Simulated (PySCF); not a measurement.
Members of one series of related molecules.

All values: PBE0/pcSseg-1 (PySCF) at GFN2-xTB geometries, gas phase, one conformer each.

Problem. Rank by LUMO energy, highest first.
A. `[SiH3]C[Si@@H]1CCN1`
B. `C1[Si@](C[SiH3])(C#CC)NC1`
C. `C=N[Si@@]1(C[SiH3])CCN1`
D. `CC(=O)[Si@]1(C[SiH3])CCN1`
E. `O=C[Si@@]1(C[SiH3])CCN1`

Solution. A (0.66 eV), B (0.06 eV), C (-0.96 eV), D (-1.22 eV), E (-1.57 eV).

Problem. Rank by HOMO–LUMO gap, lowest first.
A. `C(C)(=O)[Si@@]1(CCN1)C[SiH3]`
B. `O=C[Si@@]1(C[SiH3])CCN1`
C. `FC(F)(F)[Si@@]1(C[SiH3])CCN1`
D. `C=N[Si@@]1(C[SiH3])CCN1`
E. `C(C)#C[Si@@]1(C[SiH3])CCN1`

Solution. B (4.87 eV), A (5.08 eV), D (5.51 eV), E (6.56 eV), C (7.07 eV).

Problem. Rank by dipole moment, lowest first.
A. `[CH3:1][C:2]#[C:3][Si@@:4]1([CH2:5][SiH3:6])[CH2:7][CH2:8][NH:9]1` with C3–Si4–C5–Si6 -169°, C3–Si4–C7–C8 108°, Si4–C7–C8–N9 8°, C7–C8–N9–Si4 -9°, C3–Si4–N9–C8 -102°
B. `[F:1][CH2:2][Si@:3]1([CH2:4][SiH3:5])[CH2:6][CH2:7][NH:8]1` with F1–C2–Si3–C4 23°, C2–Si3–C4–Si5 64°, C2–Si3–C6–C7 -113°, Si3–C6–C7–N8 8°, C6–C7–N8–Si3 -10°, C2–Si3–N8–C7 124°
C. `[F:1][C:2]([F:3])([F:4])[Si@@:5]1([CH2:6][SiH3:7])[CH2:8][CH2:9][NH:10]1` with C2–Si5–C6–Si7 63°
D. `[CH3:1][C:2](=[O:3])[Si@:4]1([CH2:5][SiH3:6])[CH2:7][CH2:8][NH:9]1` with C1–C2–Si4–C5 -177°, C2–Si4–C5–Si6 -66°, C2–Si4–C7–C8 -115°, Si4–C7–C8–N9 10°, C7–C8–N9–Si4 -11°, C2–Si4–N9–C8 126°
E. `[SiH3:1][CH2:2][Si@@H:3]1[CH2:4][CH2:5][NH:6]1` with Si1–C2–Si3–C4 39°, C2–Si3–C4–C5 -118°, Si3–C4–C5–N6 8°, C4–C5–N6–Si3 -10°, C2–Si3–N6–C5 127°
F. `[CH2:1]=[N:2][Si@@:3]1([CH2:4][SiH3:5])[CH2:6][CH2:7][NH:8]1` with C1–N2–Si3–C4 3°, N2–Si3–C4–Si5 -74°

Solution. E (0.75 D), F (1.11 D), B (1.83 D), A (2.06 D), D (2.86 D), C (3.26 D).

All values together:

```json
{"SMILES": "[SiH3]C[Si@@H]1CCN1", "change": "parent", "formula": "C3H11NSi2", "μ (D)": "0.75", "HOMO (eV)": "-6.50", "LUMO (eV)": "0.66", "lowest IAO charge (e)": "-0.850 (C)", "highest IAO charge (e)": "+1.029 (Si)", "lowest Hirshfeld charge (e)": "-0.254 (N)", "highest Hirshfeld charge (e)": "+0.400 (Si)"}
{"SMILES": "C=N[Si@@]1(C[SiH3])CCN1", "change": "H on Si replaced by N=CH2", "formula": "C4H12N2Si2", "μ (D)": "1.11", "HOMO (eV)": "-6.47", "LUMO (eV)": "-0.96", "lowest IAO charge (e)": "-0.860 (C)", "highest IAO charge (e)": "+1.236 (Si)", "lowest Hirshfeld charge (e)": "-0.258 (N)", "highest Hirshfeld charge (e)": "+0.434 (Si)"}
{"SMILES": "CC#C[Si@@]1(C[SiH3])CCN1", "change": "H on Si replaced by propynyl", "formula": "C6H13NSi2", "μ (D)": "2.06", "HOMO (eV)": "-6.49", "LUMO (eV)": "0.06", "lowest IAO charge (e)": "-0.846 (C)", "highest IAO charge (e)": "+1.162 (Si)", "lowest Hirshfeld charge (e)": "-0.250 (C/N)", "highest Hirshfeld charge (e)": "+0.430 (Si)"}
{"SMILES": "CC(=O)[Si@]1(C[SiH3])CCN1", "change": "H on Si replaced by COCH3", "formula": "C5H13NOSi2", "μ (D)": "2.86", "HOMO (eV)": "-6.30", "LUMO (eV)": "-1.22", "lowest IAO charge (e)": "-0.841 (C)", "highest IAO charge (e)": "+1.077 (Si)", "lowest Hirshfeld charge (e)": "-0.255 (N)", "highest Hirshfeld charge (e)": "+0.411 (Si)"}
{"SMILES": "O=C[Si@@]1(C[SiH3])CCN1", "change": "H on Si replaced by CHO", "formula": "C4H11NOSi2", "μ (D)": "2.77", "HOMO (eV)": "-6.44", "LUMO (eV)": "-1.57", "lowest IAO charge (e)": "-0.846 (C)", "highest IAO charge (e)": "+1.101 (Si)", "lowest Hirshfeld charge (e)": "-0.255 (N)", "highest Hirshfeld charge (e)": "+0.415 (Si)"}
{"SMILES": "FC(F)(F)[Si@@]1(C[SiH3])CCN1", "change": "H on Si replaced by CF3", "formula": "C4H10F3NSi2", "μ (D)": "3.26", "HOMO (eV)": "-6.93", "LUMO (eV)": "0.14", "lowest IAO charge (e)": "-0.848 (C)", "highest IAO charge (e)": "+1.118 (Si)", "lowest Hirshfeld charge (e)": "-0.252 (C/N)", "highest Hirshfeld charge (e)": "+0.403 (Si)"}
{"SMILES": "FC[Si@]1(C[SiH3])CCN1", "change": "H on Si replaced by CH2F", "formula": "C4H12FNSi2", "μ (D)": "1.83", "HOMO (eV)": "-6.61", "LUMO (eV)": "0.54", "lowest IAO charge (e)": "-0.845 (C)", "highest IAO charge (e)": "+1.146 (Si)", "lowest Hirshfeld charge (e)": "-0.257 (N)", "highest Hirshfeld charge (e)": "+0.422 (Si)"}
{"SMILES": "CCO[Si@]1(C[SiH3])CCN1", "change": "H on Si replaced by OC2H5", "formula": "C5H15NOSi2", "μ (D)": "1.00", "HOMO (eV)": "-6.36", "LUMO (eV)": "0.63", "lowest IAO charge (e)": "-0.865 (C)", "highest IAO charge (e)": "+1.319 (Si)", "lowest Hirshfeld charge (e)": "-0.259 (N)", "highest Hirshfeld charge (e)": "+0.452 (Si)"}
```

Conformers: `[SiH3:1][CH2:2][Si@@H:3]1[CH2:4][CH2:5][NH:6]1` with Si1–C2–Si3–C4 39°, C2–Si3–C4–C5 -118°, Si3–C4–C5–N6 8°, C4–C5–N6–Si3 -10°, C2–Si3–N6–C5 127°; `[CH2:1]=[N:2][Si@@:3]1([CH2:4][SiH3:5])[CH2:6][CH2:7][NH:8]1` with C1–N2–Si3–C4 3°, N2–Si3–C4–Si5 -74°; `[CH3:1][C:2]#[C:3][Si@@:4]1([CH2:5][SiH3:6])[CH2:7][CH2:8][NH:9]1` with C3–Si4–C5–Si6 -169°, C3–Si4–C7–C8 108°, Si4–C7–C8–N9 8°, C7–C8–N9–Si4 -9°, C3–Si4–N9–C8 -102°; `[CH3:1][C:2](=[O:3])[Si@:4]1([CH2:5][SiH3:6])[CH2:7][CH2:8][NH:9]1` with C1–C2–Si4–C5 -177°, C2–Si4–C5–Si6 -66°, C2–Si4–C7–C8 -115°, Si4–C7–C8–N9 10°, C7–C8–N9–Si4 -11°, C2–Si4–N9–C8 126°; `[O:1]=[CH:2][Si@@:3]1([CH2:4][SiH3:5])[CH2:6][CH2:7][NH:8]1` with O1–C2–Si3–C4 4°, C2–Si3–C4–Si5 -58°, C2–Si3–C6–C7 114°, Si3–C6–C7–N8 -8°, C6–C7–N8–Si3 9°, C2–Si3–N8–C7 -121°; `[F:1][C:2]([F:3])([F:4])[Si@@:5]1([CH2:6][SiH3:7])[CH2:8][CH2:9][NH:10]1` with C2–Si5–C6–Si7 63°; `[F:1][CH2:2][Si@:3]1([CH2:4][SiH3:5])[CH2:6][CH2:7][NH:8]1` with F1–C2–Si3–C4 23°, C2–Si3–C4–Si5 64°, C2–Si3–C6–C7 -113°, Si3–C6–C7–N8 8°, C6–C7–N8–Si3 -10°, C2–Si3–N8–C7 124°; `[CH3:1][CH2:2][O:3][Si@:4]1([CH2:5][SiH3:6])[CH2:7][CH2:8][NH:9]1` with C1–C2–O3–Si4 74°, C2–O3–Si4–C5 37°, O3–Si4–C5–Si6 -80°, O3–Si4–C7–C8 -109°, Si4–C7–C8–N9 8°, C7–C8–N9–Si4 -9°, O3–Si4–N9–C8 127°.

Problem. Give the shifts from the parent, `[SiH3]C[Si@@H]1CCN1`.

Solution. 
```
                      SMILES  change in μ (D)  change in HOMO (eV)  change in LUMO (eV)
     C=N[Si@@]1(C[SiH3])CCN1            +0.36                +0.03                -1.62
    CC#C[Si@@]1(C[SiH3])CCN1            +1.31                +0.01                -0.60
   CC(=O)[Si@]1(C[SiH3])CCN1            +2.11                +0.20                -1.88
     O=C[Si@@]1(C[SiH3])CCN1            +2.02                +0.06                -2.23
FC(F)(F)[Si@@]1(C[SiH3])CCN1            +2.51                -0.43                -0.52
       FC[Si@]1(C[SiH3])CCN1            +1.08                -0.11                -0.12
      CCO[Si@]1(C[SiH3])CCN1            +0.25                +0.14                -0.03
```

Time and hardware: 8 timed runs behind this (PBE0/pcSseg-1 NMR shielding; inputs of 17 to 24 atoms) needed 43 s to 1.8 min of wall time each (median 97 s), on one thread of Arm Neoverse N1. The hosts were shared with other jobs.
